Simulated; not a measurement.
The numbers below are computed, except where a source is named.
Problem. Species: Sg IV. Configuration: [Rn] 5f14 6d3. Level of theory: Dirac Kohn-Sham, PBE, spin-unpolarised, spherical densities, point nucleus; open shells fill j = l - 1/2 first (a radial shooting solver on a logarithmic mesh with Libxc functionals). Some entries of the table are withheld. Estimate them.

| orbital | occ. | eigenvalue (eV) | <r^2> (bohr^2) |
|---|---|---|---|
| 1s1/2 | 2 | -165967.8 | 0.0001687 |
| 2s1/2 | 2 | -32862.79 | (1) |
| 2p1/2 | 2 | (2) | (3) |
| 2p3/2 | 4 | (4) | (5) |
| 3s1/2 | 2 | -8675.263 | 0.01591 |
| 3p1/2 | 2 | (6) | (7) |
| 3p3/2 | 4 | (8) | (9) |
| 3d3/2 | 4 | -5587.533 | 0.01479 |
| 3d5/2 | 6 | -5240.823 | 0.01634 |
| 4s1/2 | 2 | -2412.137 | 0.07199 |
| 4p1/2 | 2 | -2189.165 | 0.07066 |
| 4p3/2 | 4 | -1657.318 | 0.09545 |
| 4d3/2 | 4 | -1323.640 | 0.09165 |
| 4d5/2 | 6 | -1233.379 | 0.09891 |
| 4f5/2 | 6 | -794.0940 | 0.08679 |
| 4f7/2 | 8 | -768.1960 | 0.09004 |
| 5s1/2 | 2 | -605.2184 | 0.2859 |
| 5p1/2 | 2 | -510.5562 | 0.3015 |
| 5p3/2 | 4 | -365.6288 | 0.4068 |
| 5d3/2 | 4 | -231.6530 | 0.4752 |
| 5d5/2 | 6 | -210.6859 | 0.5157 |
| 6s1/2 | 2 | -117.6187 | 1.302 |
| 6p1/2 | 2 | -87.2095 | 1.560 |
| 6p3/2 | 4 | -61.8372 | 2.290 |
| 5f5/2 | 6 | -58.3426 | 0.8592 |
| 5f7/2 | 8 | -54.6407 | 0.9092 |
| 6d3/2 | 3 | -29.7487 | (10) |
| 6d5/2 | 0 | -27.8927 | (11) |

Solution. 
(1) 2s1/2 <r^2> (bohr^2): 0.002426
(2) 2p1/2 eigenvalue (eV): -31788.41
(3) 2p1/2 <r^2> (bohr^2): 0.001610
(4) 2p3/2 eigenvalue (eV): -23791.93
(5) 2p3/2 <r^2> (bohr^2): 0.002764
(6) 3p1/2 eigenvalue (eV): -8195.568
(7) 3p1/2 <r^2> (bohr^2): 0.01408
(8) 3p3/2 eigenvalue (eV): -6285.688
(9) 3p3/2 <r^2> (bohr^2): 0.02008
(10) 6d3/2 <r^2> (bohr^2): 4.271
(11) 6d5/2 <r^2> (bohr^2): 4.749

The run behind this took 0.31 s on one thread (processor not recorded).
